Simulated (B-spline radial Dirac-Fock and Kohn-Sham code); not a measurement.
# Compton profile of Mt⁷¹⁺

System: meitnerium as Mt⁷¹⁺, configuration 1s2 2s2 2p6 3s2 3p6 3d10 4s2 4p6 4d2 (predicted ground configuration).

The run's input, task.json:

```json
{"items": [{
  "Z": 109,
  "q": 71,
  "cfg": [[1, 0, 2], [2, 0, 2], [2, 1, 6], [3, 0, 2], [3, 1, 6], [3, 2, 10], [4, 0, 2], [4, 1, 6], [4, 2, 2]],
  "A": 277,
  "rrms": 6.0196,
  "do": ["scatter"],
  "s": [0.0, 0.05, 0.1, 0.15, 0.2, 0.25, 0.3, 0.35, 0.4, 0.45, 0.5, 0.6, 0.7, 0.8, 0.9, 1.0, 1.1, 1.2, 1.4, 1.6, 1.8, 2.0, 2.5, 3.0, 3.5, 4.0, 5.0, 6.0],
  "pz": [0, 0.1, 0.2, 0.3, 0.4, 0.5, 0.6, 0.8, 1.0, 1.2, 1.4, 1.6, 1.8, 2.0, 2.5, 3.0, 4.0, 5.0, 7.0, 10.0, 15.0, 20.0, 30.0, 40.0, 60.0, 100.0],
  "hv_scatter": [2000, 8047.8, 10000, 30000, 100000, 200000, 500000, 1000000]
}]}
```

Run with: `python xray_run.py task.json out`

Calculated with a radial finite-basis atomic code, using the impulse approximation on Dirac-Fock orbitals of the configuration average with a finite nucleus. pz is in atomic units of momentum; subshell profiles are per electron, for a selection of subshells; open shells are spread over both j values by their weights.

```
 pz   J total  J 1s1/2   J 4p3/2   J 4d3/2   J 4d5/2
  0     1.109  0.00550    0.0530    0.0382    0.0393
0.8     1.105  0.00550    0.0530    0.0382    0.0393
  1     1.103  0.00550    0.0530    0.0382    0.0393
1.2     1.100  0.00550    0.0530    0.0382    0.0393
1.4     1.097  0.00550    0.0529    0.0382    0.0393
1.6     1.093  0.00550    0.0529    0.0382    0.0393
1.8     1.089  0.00550    0.0528    0.0382    0.0393
  2     1.084  0.00549    0.0527    0.0382    0.0393
2.5     1.070  0.00549    0.0522    0.0382    0.0393
  3     1.053  0.00549    0.0514    0.0382    0.0393
  4     1.009  0.00548    0.0486    0.0380    0.0390
  5    0.9532  0.00548    0.0440    0.0375    0.0384
  7    0.8208  0.00545    0.0309    0.0346    0.0351
 10    0.6315  0.00541    0.0129    0.0246    0.0241
 15    0.4374  0.00530   0.00574   0.00751   0.00682
 20    0.3107  0.00515   0.00471   0.00268   0.00276
 30    0.1493  0.00477  0.000806   0.00212   0.00213
 40   0.07949  0.00430  0.000445  0.000965  0.000858
 60   0.02882  0.00330  0.000257  0.000130  9.58e-05
100  0.007606  0.00173  2.96e-05  4.53e-06  2.41e-06
```

J(0) = 1.109. The 4p3/2 subshell gives the largest part, 19 %.

Mean momentum ⟨p⟩ by subshell (a.u.): 1s1/2 163, 2s1/2 57.6, 2p1/2 73.4, 2p3/2 50.7, 3s1/2 27.7, 3p1/2 32.7, 3p3/2 26.2, 3d3/2 31.1, 3d5/2 29.5, 4s1/2 16.5, 4p1/2 18.6, 4p3/2 16.1, 4d3/2 18.3, 4d5/2 17.7.
